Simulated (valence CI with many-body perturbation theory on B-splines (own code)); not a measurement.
## E1 line list for Rf⁷²⁺

Calculated by configuration interaction combined with many-body perturbation theory (CI+MBPT): four valence electrons over a frozen Dirac-Fock core [Ar] 3d10, a basis of 11 s, 11 p, 10 d, 8 f, 5 g, 2 h functions for each j, with the one-electron correlation potential Σ1 (screened to all orders), the two-electron term Σ2, the three-electron term Σ3, Breit, model QED; selected single and double excitations, second order for the rest, scaled by the run's own slope (own B-spline code, finite nucleus).

The last digits are not significant, and no measured levels were compared; by estimate large intervals hold to a few tenths of a per cent, small ones and those within an open d or f shell to about a per cent. Among the levels kept, up to 610 cm⁻¹ of a level comes from second order outside the variational space, and about a tenth of that is noise between levels of different J, which matters for small intervals.

Lines 201 to 250 of 571 in falling wavelength, among levels below 2241.2 eV, chosen from the strongest by gf and those to the six lowest levels. Wavelengths and rates use the calculated energies. Electric multipoles are in the length gauge, E1 and E2 with the static RPA response of the core. Weak lines are less certain than strong ones. Lines between different terms over intervals too small for the method are left out, as are lines whose strength nearly cancels. Where a level lies close to another of its J and parity, the split of strength between their lines is uncertain. The highest levels of a list are the least certain.

Levels are named by their leading jj configuration (3d3/2^4 stands for four electrons in 3d with j = 3/2), which in mixed levels can hold well under half, so a name can repeat and another be missing. Letters in brackets count levels of one name in rising energy.

| λ vac (Å) | Upper | Lower | A (s⁻¹) | S (a.u.) with core polarisation | S without |
| --- | --- | --- | --- | --- | --- |
| 31.82 | (4s 4p1/2 4d5/2^2) J=0 | (4s 4p1/2 4p3/2 4d5/2) J=1 [b] | 1.68e+12 | 2.67e-02 | 2.77e-02 |
| 31.81 | (4s 4p1/2 4d5/2^2) J=5 | (4s 4p1/2 4p3/2 4d5/2) J=4 [b] | 1.04e+12 | 1.82e-01 | 1.89e-01 |
| 31.79 | (4s 4p1/2 4d5/2^2) J=4 [a] | (4s 4p1/2 4p3/2 4d5/2) J=3 [a] | 1.59e+12 | 2.26e-01 | 2.36e-01 |
| 31.75 | (4s 4p1/2 4d3/2 4d5/2) J=2 [c] | (4s 4p1/2 4p3/2 4d3/2) J=2 [c] | 3.39e+11 | 2.68e-02 | 2.78e-02 |
| 31.74 | (4s 4p1/2 4d3/2 4d5/2) J=2 [b] | (4s 4p1/2 4p3/2 4d3/2) J=2 [b] | 7.70e+11 | 6.08e-02 | 6.32e-02 |
| 31.71 | (4s 4p1/2 4d5/2^2) J=1 [b] | (4s 4p1/2 4p3/2 4d5/2) J=2 [c] | 1.55e+12 | 7.30e-02 | 7.59e-02 |
| 31.69 | (4s^2 4p1/2 4d5/2) J=2 | (4s^2 4p1/2 4p3/2) J=2 | 1.99e+11 | 1.56e-02 | 1.63e-02 |
| 31.68 | (4s 4p1/2 4d3/2 4d5/2) J=3 [a] | (4s 4p1/2 4p3/2 4d3/2) J=2 [a] | 3.90e+11 | 4.29e-02 | 4.46e-02 |
| 31.67 | (4s 4p1/2 4d3/2 4d5/2) J=4 [b] | (4s 4p1/2 4p3/2 4d3/2) J=4 | 2.10e+11 | 2.96e-02 | 3.08e-02 |
| 31.65 | (4s^2 4d3/2^2) J=2 | (4s 4p1/2 4p3/2^2) J=2 [a] | 3.23e+11 | 2.53e-02 | 2.63e-02 |
| 31.62 | (4s 4p1/2 4p3/2 4d5/2) J=1 [c] | (4s 4p1/2 4p3/2^2) J=1 [b] | 2.79e+11 | 1.31e-02 | 1.36e-02 |
| 31.60 | (4s 4p1/2 4p3/2 4d5/2) J=2 [a] | (4s 4p1/2 4p3/2^2) J=2 [a] | 6.61e+11 | 5.14e-02 | 5.35e-02 |
| 31.59 | (4p1/2^2 4p3/2 4d5/2) J=1 | (4p1/2^2 4p3/2^2) J=0 | 1.24e+12 | 5.80e-02 | 6.03e-02 |
| 31.58 | (4s 4p1/2 4d5/2^2) J=1 [b] | (4s 4p1/2 4p3/2 4d5/2) J=0 | 3.12e+11 | 1.46e-02 | 1.51e-02 |
| 31.58 | (4s 4p1/2 4p3/2 4d5/2) J=0 | (4s 4p1/2 4p3/2^2) J=1 [b] | 1.42e+12 | 2.21e-02 | 2.30e-02 |
| 31.58 | (4s 4p1/2 4p3/2 4d5/2) J=3 [b] | (4s 4p1/2 4p3/2^2) J=3 | 9.44e+11 | 1.03e-01 | 1.07e-01 |
| 31.56 | (4s^2 4p1/2 4f5/2) J=2 | (4s^2 4p1/2 4d3/2) J=1 | 7.72e+11 | 5.99e-02 | 6.23e-02 |
| 31.54 | (4s 4p1/2 4d5/2^2) J=1 [b] | (4s 4p1/2 4p3/2 4d5/2) J=1 [c] | 6.59e+11 | 3.06e-02 | 3.18e-02 |
| 31.53 | (4s 4p1/2 4d5/2^2) J=2 [b] | (4s 4p1/2 4p3/2 4d5/2) J=1 [b] | 4.93e+11 | 3.81e-02 | 3.96e-02 |
| 31.52 | (4s^2 4p1/2 4d5/2) J=3 | (4s^2 4p1/2 4p3/2) J=2 | 1.35e+12 | 1.46e-01 | 1.52e-01 |
| 31.51 | (4s 4p1/2 4d3/2 4d5/2) J=1 [b] | (4s 4p1/2 4p3/2 4d3/2) J=2 [b] | 3.92e+11 | 1.82e-02 | 1.89e-02 |
| 31.49 | (4s^2 4d3/2 4d5/2) J=2 | (4s^2 4p3/2 4d3/2) J=2 | 8.46e+11 | 6.52e-02 | 6.78e-02 |
| 31.49 | (4s 4p1/2 4p3/2 4f5/2) J=2 [c] | (4s 4p1/2 4p3/2 4d3/2) J=1 [d] | 1.17e+12 | 9.04e-02 | 9.40e-02 |
| 31.45 | (4s 4p1/2 4p3/2 4d5/2) J=2 [c] | (4s 4p1/2 4p3/2^2) J=1 [b] | 2.50e+11 | 1.92e-02 | 1.99e-02 |
| 31.43 | (4s 4p1/2 4d5/2^2) J=4 [b] | (4s 4p1/2 4p3/2 4d5/2) J=4 [c] | 6.31e+11 | 8.70e-02 | 9.06e-02 |
| 31.40 | (4s 4p1/2 4d3/2 4d5/2) J=2 [a] | (4s 4p1/2 4p3/2 4d3/2) J=2 [a] | 6.93e+11 | 5.30e-02 | 5.51e-02 |
| 31.38 | (4s^2 4d3/2 4f5/2) J=2 | (4s 4p1/2 4p3/2 4d5/2) J=2 [a] | 1.65e+11 | 1.26e-02 | 1.31e-02 |
| 31.37 | (4s 4p1/2 4d5/2^2) J=3 [a] | (4s 4p1/2 4p3/2 4d5/2) J=2 [b] | 3.57e+11 | 3.81e-02 | 3.96e-02 |
| 31.37 | (4s 4p1/2 4p3/2 4f5/2) J=1 [c] | (4s 4p1/2 4p3/2 4d3/2) J=0 [b] | 8.15e+11 | 3.72e-02 | 3.87e-02 |
| 31.35 | (4s 4p1/2^2 4d5/2) J=3 | (4s 4p1/2^2 4p3/2) J=2 | 1.28e+12 | 1.37e-01 | 1.42e-01 |
| 31.32 | (4s^2 4d3/2 4f5/2) J=2 | (4s^2 4d3/2^2) J=2 | 4.15e+11 | 3.15e-02 | 3.27e-02 |
| 31.32 | (4s 4p1/2 4d3/2 4d5/2) J=2 [a] | (4s 4p1/2 4p3/2 4d3/2) J=1 [a] | 4.54e+11 | 3.44e-02 | 3.58e-02 |
| 31.31 | (4s 4p1/2 4p3/2 4d5/2) J=1 [c] | (4s 4p1/2 4p3/2^2) J=1 [a] | 1.35e+12 | 6.13e-02 | 6.38e-02 |
| 31.25 | (4s 4p1/2 4d5/2^2) J=2 [a] | (4s 4p1/2 4p3/2 4d5/2) J=3 [a] | 3.35e+11 | 2.52e-02 | 2.63e-02 |
| 31.25 | (4s^2 4d5/2^2) J=0 | (4s^2 4p3/2 4d5/2) J=1 | 3.31e+12 | 4.98e-02 | 5.19e-02 |
| 31.25 | (4s 4p1/2 4p3/2 4d5/2) J=4 [b] | (4s 4p1/2 4p3/2^2) J=3 | 8.57e+11 | 1.16e-01 | 1.21e-01 |
| 31.22 | (4s 4p1/2 4d5/2^2) J=3 [a] | (4s 4p1/2 4p3/2 4d5/2) J=4 [b] | 1.64e+11 | 1.72e-02 | 1.79e-02 |
| 31.21 | (4s 4p1/2 4p3/2 4d5/2) J=2 [c] | (4s 4p1/2 4p3/2^2) J=2 [b] | 2.91e+11 | 2.18e-02 | 2.27e-02 |
| 31.19 | (4s 4p1/2 4d3/2 4d5/2) J=3 [d] | (4s 4p1/2 4p3/2 4d3/2) J=2 [c] | 2.91e+11 | 3.05e-02 | 3.17e-02 |
| 31.19 | (4s^2 4d3/2 4d5/2) J=1 | (4s^2 4p3/2 4d3/2) J=1 | 8.97e+11 | 4.03e-02 | 4.20e-02 |
| 31.18 | (4s^2 4p3/2 4d5/2) J=1 | (4s^2 4p3/2^2) J=0 | 1.63e+12 | 7.31e-02 | 7.61e-02 |
| 31.18 | (4s^2 4d3/2 4d5/2) J=1 | (4s^2 4p3/2 4d3/2) J=0 | 6.14e+11 | 2.76e-02 | 2.87e-02 |
| 31.17 | (4s^2 4p1/2 4d5/2) J=2 | (4s^2 4p1/2 4p3/2) J=1 | 1.48e+12 | 1.10e-01 | 1.15e-01 |
| 31.16 | (4s 4p1/2 4d3/2 4d5/2) J=2 [d] | (4s 4p1/2 4p3/2 4d3/2) J=1 [c] | 5.29e+11 | 3.95e-02 | 4.11e-02 |
| 31.14 | (4s 4p1/2 4p3/2 4d5/2) J=2 [c] | (4s 4p1/2 4p3/2^2) J=1 [a] | 9.23e+11 | 6.88e-02 | 7.16e-02 |
| 31.10 | (4s 4p1/2 4p3/2 4d5/2) J=2 [b] | (4s 4p1/2 4p3/2^2) J=3 | 3.08e+11 | 2.29e-02 | 2.38e-02 |
| 31.09 | (4s 4p1/2 4p3/2 4d5/2) J=2 [d] | (4s 4p1/2 4p3/2^2) J=1 [b] | 1.75e+12 | 1.30e-01 | 1.35e-01 |
| 31.08 | (4s 4p1/2 4d3/2 4d5/2) J=1 [a] | (4s 4p1/2 4p3/2 4d3/2) J=0 [a] | 6.51e+11 | 2.89e-02 | 3.01e-02 |
| 31.07 | (4s 4p1/2 4p3/2 4d5/2) J=3 [d] | (4s 4p1/2 4p3/2^2) J=2 [b] | 2.23e+12 | 2.31e-01 | 2.40e-01 |
| 31.06 | (4p1/2^2 4p3/2 4d5/2) J=3 | (4p1/2^2 4p3/2^2) J=2 | 2.22e+12 | 2.30e-01 | 2.39e-01 |

Cost: the calculation behind this took 2.5 min (wall time) on one thread of Arm Neoverse V1. The host was shared with other jobs.
